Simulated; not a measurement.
Numerical settings for neutral dubnium, [Rn] 5f14 6d3 7s2. Calculated with a radial shooting solver on a logarithmic mesh with Libxc functionals: scalar-relativistic Kohn-Sham, PBE, spin-polarised, spherical densities, finite nucleus; open shells are filled with parallel spins first (spin-orbit coupling, left out, can overturn this in heavy ions); Fermi nuclear charge, rms radius 5.96 fm (estimated from 0.836 A^(1/3) + 0.57 fm). The defaults (mesh step 0.008 in ln r, mesh end at 40 bohr or more with all orbitals vanishing there, Anderson mixing 0.5 over 9 steps, residual threshold near 1e-9 with the energy settled to 1e-9 hartree or 1e-11 of itself, here a cap of 66 iterations) give E = -39448.267 hartree and 6d at -3.458 eV in 16 iterations. Run on one thread of a shared host, so times are rough (Arm Neoverse N1): 0.51 s of CPU time, 0.51 s wall, 16 iterations on 2440 mesh points. Changes against that run (0 stands for a change within the tolerance of the run):

mesh step in ln r 0.012: iterations 16; converged yes; E (mhartree) 0; e(6d) (meV) 0; CPU (s) 0.35
mesh step in ln r 0.05: iterations 16; converged yes; E (mhartree) +0.637; e(6d) (meV) -0.018; CPU (s) 0.12
mesh step in ln r 0.02: iterations 16; converged yes; E (mhartree) +0.00365; e(6d) (meV) 0; CPU (s) 0.23
mesh end (bohr) 8: iterations 15; converged yes; E (mhartree) +5.73; e(6d) (meV) +266; CPU (s) 0.45
mesh end (bohr) 12: iterations 16; converged yes; E (mhartree) +0.0592; e(6d) (meV) +6.67; CPU (s) 0.48
residual threshold 0.001: iterations 11; converged yes; E (mhartree) 0; e(6d) (meV) -0.22; CPU (s) 0.41
residual threshold 0.1: iterations 11; converged yes; E (mhartree) 0; e(6d) (meV) -0.22; CPU (s) 0.41
mixing 0.05: iterations 33; converged yes; E (mhartree) 0; e(6d) (meV) 0; CPU (s) 0.96
linear mixing, mixing 0.8: iterations 66; converged no; E (mhartree) +1.74e+05; e(6d) (meV) +3.46e+03; CPU (s) 3.7
linear mixing, mixing 1: iterations 66; converged no; E (mhartree) +2.75e+06; e(6d) (meV) +3.47e+03; CPU (s) 6.5
mixing history 3: iterations 17; converged yes; E (mhartree) 0; e(6d) (meV) 0; CPU (s) 0.52
iteration cap 3: iterations 3; converged no; E (mhartree) -870; e(6d) (meV) -23.7; CPU (s) 0.14

Settings that end as converged yet miss the energy by more than 1 mhartree: mesh end (bohr) 8 (+0.00573 hartree). A mesh that ends early acts as a hard wall.
